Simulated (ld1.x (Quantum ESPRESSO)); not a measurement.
## molybdenum (Mo): RRKJ pseudisation with BLYP, non-relativistic reference atom.

ld1.x (Quantum ESPRESSO) 7.5 was run on this input:

```
&input
   title='Mo', zed=42., rel=0, dft='BLYP', iswitch=3,
   config='[Kr] 4d5 5s1 5p0',
   nld=3, rlderiv=4.30, eminld=-2.0, emaxld=5.0, deld=0.02
 /
 &inputp
   pseudotype=2, tm=.false., rho0=0.005, lloc=0,
   nlcc=.true.,
   file_pseudopw='Mo.UPF', file_wfcaegen='ae.wfc', file_wfcncgen='nc.wfc', file_beta='beta', file_chi='chi'
 /
3
5P  2  1   0.00   0.00  3.95  3.95  0.0
4D  3  2   5.00   0.00  2.00  2.00  0.0
5S  1  0   1.00   0.00  2.15  2.15  0.0
 &test
   configts(1)='4d5 5s1 5p0'
 /
```

Command:

```bash
ld1.x < Mo.in > Mo.out
```

The program printed (shortened: banner, matrices, multipoles, cross overlaps and the repeated all-electron block are left out):

```
Program LD1 v.7.5
     --------------------------- All-electron run ----------------------------

     Mo

     atomic number is 42.00
     dft =BLYP   lsd =0 sic =0 latt =0  beta=0.20 tr2=1.0E-14
     Exchange-correlation= BLYP
                           (   1   3   1   3   0   0   0)
     mesh =1229 r(mesh) = 100.71859 a.u. xmin = -7.00 dx = 0.01250
     1 Ry =  13.60569312 eV

     n l     nl                  e(Ry)          e(Ha)          e(eV)
     1 0     1S 1( 2.00)     -1420.6413      -710.3207    -19328.8099
     2 0     2S 1( 2.00)      -197.2469       -98.6235     -2683.6813
     2 1     2P 1( 6.00)      -181.7013       -90.8506     -2472.1715
     3 0     3S 1( 2.00)       -33.4157       -16.7078      -454.6434
     3 1     3P 1( 6.00)       -27.4412       -13.7206      -373.3568
     4 0     4S 1( 2.00)        -4.4569        -2.2284       -60.6389
     4 1     4P 1( 6.00)        -2.7619        -1.3810       -37.5778
     3 2     3D 1(10.00)       -16.4874        -8.2437      -224.3228
     4 2     4D 1( 5.00)        -0.2844        -0.1422        -3.8698
     5 0     5S 1( 1.00)        -0.2767        -0.1383        -3.7645
     5 1     5P 1( 0.00)        -0.0736        -0.0368        -1.0016

     final scf error:  6.2E-15 reached in  39 iterations

     Etot =   -7954.954610 Ry,   -3977.477305 Ha, -108232.671234 eV

     Ekin =    7951.552748 Ry,    3975.776374 Ha,  108186.386535 eV
     Encl =  -18941.527662 Ry,   -9470.763831 Ha, -257712.612646 eV
     Eh   =    3278.454015 Ry,    1639.227008 Ha,   44605.639251 eV
     Exc  =    -243.433711 Ry,    -121.716856 Ha,   -3312.084374 eV

     normalization and overlap integrals

     s(1S/1S) =  1.000000  <r> =   0.0363  <r2> =    0.0018  r(max) =   0.0241
     s(2S/2S) =  1.000000  <r> =   0.1587  <r2> =    0.0296  r(max) =   0.1336
     s(2P/2P) =  1.000000  <r> =   0.1360  <r2> =    0.0225  r(max) =   0.1054
     s(3S/3S) =  1.000000  <r> =   0.4410  <r2> =    0.2225  r(max) =   0.3965
     s(3P/3P) =  1.000000  <r> =   0.4359  <r2> =    0.2209  r(max) =   0.3819
     s(4S/4S) =  1.000000  <r> =   1.1349  <r2> =    1.4614  r(max) =   1.0124
     s(4P/4P) =  1.000000  <r> =   1.2485  <r2> =    1.7910  r(max) =   1.0777
     s(3D/3D) =  1.000000  <r> =   0.4146  <r2> =    0.2065  r(max) =   0.3206
     s(4D/4D) =  1.000000  <r> =   1.9754  <r2> =    4.9482  r(max) =   1.3666
     s(5S/5S) =  1.000000  <r> =   3.7273  <r2> =   16.0491  r(max) =   3.0414
     s(5P/5P) =  1.000000  <r> =   5.5436  <r2> =   36.6931  r(max) =   4.2094

     ------------------------ End of All-electron run ------------------------

     --------------------- Generating NC pseudopotential ---------------------

      Generating local pot.: lloc=0, matching radius rcloc =   2.1500

      Computing core charge for nlcc:

       r > 1.45 : true rho core
       r < 1.45 : rho core = a sin(br)/r    a=   6.63  b=   1.76

      Integrated core pseudo-charge :   7.86

      Wfc   5P  rcut= 3.905  Estimated cut-off energy=       11.33 Ry
      This function has    0 nodes for 0 < r <    3.905

      Wfc   4D  rcut= 1.988  Estimated cut-off energy=       58.94 Ry
      This function has    0 nodes for 0 < r <    1.988

     ------------------- End of pseudopotential generation -------------------

     Computing logarithmic derivative in   4.28920
     Computing logarithmic derivative in   4.28920
     Computing the partial wave expansion
       no projector for channel:   0
     R is outside the sphere for l=    1 j= 0.00
     R is outside the sphere for l=    2 j= 0.00

     ---------------------- Testing the pseudopotential ----------------------

     Mo

     atomic number is 42.00   valence charge is  6.00
     dft =BLYP   lsd =0 sic =0 latt =0  beta=0.20 tr2=1.0E-14
     mesh =1229 r(mesh) = 100.71859 xmin = -7.00 dx = 0.01250

     n l     nl             e AE (Ry)        e PS (Ry)    De AE-PS (Ry)
     3 2     4D   1( 5.00)       -0.28443       -0.28443        0.00000
     1 0     5S   1( 1.00)       -0.27668       -0.27668       -0.00000
     2 1     5P   1( 0.00)       -0.07362       -0.07362        0.00000

     eps = 9.6E-15  iter = 11

     Etot =   -7954.954610 Ry,   -3977.477305 Ha, -108232.671234 eV
     Etotps =   -25.074074 Ry,     -12.537037 Ha,    -341.150161 eV

     Ekin =      18.044622 Ry,       9.022311 Ha,     245.509592 eV
     Encl =     -20.707429 Ry,     -10.353715 Ha,    -281.738929 eV
     Ehrt =      14.783702 Ry,       7.391851 Ha,     201.142512 eV
     Ecxc =     -14.742001 Ry,      -7.371000 Ha,    -200.575141 eV
     (Ecc =      -9.085546 Ry,      -4.542773 Ha,    -123.615151 eV)
     Epseu=     -22.452968 Ry,     -11.226484 Ha,    -305.488196 eV

     ---------------------- End of pseudopotential test ----------------------
```

Generation and configuration tests took about 1.9 s on one core of a shared server CPU.

Transferability test of the new file with ld1.x, input:

```
&input
   title='Mo', zed=42., rel=0, dft='BLYP', iswitch=2,
   config='[Kr] 4d5 5s1 5p0'
 /
 &test
   file_pseudo='Mo.UPF', nconf=8,
   configts(1)='4d5 5s1 5p0',
   configts(2)='4d5 5s0 5p0',
   configts(3)='4d4 5s0 5p0',
   configts(4)='4d3 5s0 5p0',
   configts(5)='4d6 5s0 5p0',
   configts(6)='4d5 5s0 5p1',
   configts(7)='4d5 5s0.5 5p0',
   configts(8)='4d4 5s2 5p0'
 /
```

```bash
ld1.x < Mo.test.in > Mo.test.out
```

Pseudopotential blocks of its output, shortened (energy terms left out):

```
     ---------------------- Testing the pseudopotential ----------------------

     n l     nl             e AE (Ry)        e PS (Ry)    De AE-PS (Ry)
     3 2     4D   1( 5.00)       -0.28443       -0.28443        0.00000
     1 0     5S   1( 1.00)       -0.27668       -0.27668       -0.00000
     2 1     5P   1( 0.00)       -0.07362       -0.07361       -0.00000

     eps = 8.2E-15  iter = 33

     Etot =   -7954.954610 Ry,   -3977.477305 Ha, -108232.671235 eV
     Etotps =   -25.074075 Ry,     -12.537037 Ha,    -341.150169 eV

     ---------------------- End of pseudopotential test ----------------------

          ---------------------- Testing the pseudopotential ----------------------

     n l     nl             e AE (Ry)        e PS (Ry)    De AE-PS (Ry)
     3 2     4D   1( 5.00)       -0.77299       -0.77260       -0.00039
     1 0     5S   1( 0.00)       -0.69893       -0.69978        0.00084
     2 1     5P   1( 0.00)       -0.43405       -0.43482        0.00077

     eps = 4.9E-16  iter = 10

     Etot =   -7954.471797 Ry,   -3977.235898 Ha, -108226.102224 eV
     Etotps =   -24.590960 Ry,     -12.295480 Ha,    -334.577050 eV
     dEtot_ae =       0.482813 Ry
     dEtot_ps =       0.483115 Ry,   Delta E=      -0.000302 Ry

     ---------------------- End of pseudopotential test ----------------------

          ---------------------- Testing the pseudopotential ----------------------

     n l     nl             e AE (Ry)        e PS (Ry)    De AE-PS (Ry)
     3 2     4D   1( 4.00)       -1.54635       -1.56787        0.02152  !
     1 0     5S   1( 0.00)       -1.27611       -1.29053        0.01443  !
     2 1     5P   1( 0.00)       -0.93718       -0.93413       -0.00305

     eps = 5.0E-15  iter = 17

     Etot =   -7953.323714 Ry,   -3976.661857 Ha, -108210.481763 eV
     Etotps =   -23.433985 Ry,     -11.716993 Ha,    -318.835609 eV
     dEtot_ae =       1.630896 Ry
     dEtot_ps =       1.640090 Ry,   Delta E=      -0.009194 Ry

     ---------------------- End of pseudopotential test ----------------------

          ---------------------- Testing the pseudopotential ----------------------

     n l     nl             e AE (Ry)        e PS (Ry)    De AE-PS (Ry)
     3 2     4D   1( 3.00)       -2.44139       -2.50093        0.05954  !
     1 0     5S   1( 0.00)       -1.93490       -2.02746        0.09256  !
     2 1     5P   1( 0.00)       -1.52874       -1.52089       -0.00785  !

     eps = 2.3E-15  iter =  7

     Etot =   -7951.338728 Ry,   -3975.669364 Ha, -108183.474650 eV
     Etotps =   -21.409399 Ry,     -10.704700 Ha,    -291.289720 eV
     dEtot_ae =       3.615882 Ry
     dEtot_ps =       3.664675 Ry,   Delta E=      -0.048793 Ry

     ---------------------- End of pseudopotential test ----------------------

          ---------------------- Testing the pseudopotential ----------------------

     n l     nl             e AE (Ry)        e PS (Ry)    De AE-PS (Ry)
     3 2     4D   1( 6.00)       -0.16819       -0.16526       -0.00292
     1 0     5S   1( 0.00)       -0.23016       -0.23326        0.00310
     2 1     5P   1( 0.00)       -0.05131       -0.05399        0.00268

     eps = 8.4E-15  iter = 12

     Etot =   -7954.925238 Ry,   -3977.462619 Ha, -108232.271599 eV
     Etotps =   -25.041375 Ry,     -12.520687 Ha,    -340.705261 eV
     dEtot_ae =       0.029373 Ry
     dEtot_ps =       0.032700 Ry,   Delta E=      -0.003327 Ry

     ---------------------- End of pseudopotential test ----------------------

          ---------------------- Testing the pseudopotential ----------------------

     n l     nl             e AE (Ry)        e PS (Ry)    De AE-PS (Ry)
     3 2     4D   1( 5.00)       -0.37445       -0.37634        0.00190
     1 0     5S   1( 0.00)       -0.33992       -0.34011        0.00019
     2 1     5P   1( 1.00)       -0.12040       -0.12028       -0.00012

     eps = 9.2E-15  iter = 14

     Etot =   -7954.743387 Ry,   -3977.371693 Ha, -108229.797391 eV
     Etotps =   -24.862736 Ry,     -12.431368 Ha,    -338.274763 eV
     dEtot_ae =       0.211224 Ry
     dEtot_ps =       0.211338 Ry,   Delta E=      -0.000115 Ry

     ---------------------- End of pseudopotential test ----------------------

          ---------------------- Testing the pseudopotential ----------------------

     n l     nl             e AE (Ry)        e PS (Ry)    De AE-PS (Ry)
     3 2     4D   1( 5.00)       -0.51793       -0.51738       -0.00055
     1 0     5S   1( 0.50)       -0.48031       -0.48056        0.00025
     2 1     5P   1( 0.00)       -0.24466       -0.24496        0.00029

     eps = 9.4E-15  iter = 11

     Etot =   -7954.766071 Ry,   -3977.383036 Ha, -108230.106033 eV
     Etotps =   -24.885477 Ry,     -12.442738 Ha,    -338.584158 eV
     dEtot_ae =       0.188539 Ry
     dEtot_ps =       0.188598 Ry,   Delta E=      -0.000060 Ry

     ---------------------- End of pseudopotential test ----------------------

          ---------------------- Testing the pseudopotential ----------------------

     n l     nl             e AE (Ry)        e PS (Ry)    De AE-PS (Ry)
     3 2     4D   1( 4.00)       -0.43765       -0.44166        0.00400
     1 0     5S   1( 2.00)       -0.33411       -0.33278       -0.00133
     2 1     5P   1( 0.00)       -0.10226       -0.09861       -0.00365

     eps = 6.0E-15  iter = 71

     Etot =   -7954.901001 Ry,   -3977.450501 Ha, -108231.941847 eV
     Etotps =   -25.017181 Ry,     -12.508590 Ha,    -340.376087 eV
     dEtot_ae =       0.053609 Ry
     dEtot_ps =       0.056894 Ry,   Delta E=      -0.003285 Ry

     ---------------------- End of pseudopotential test ----------------------
```
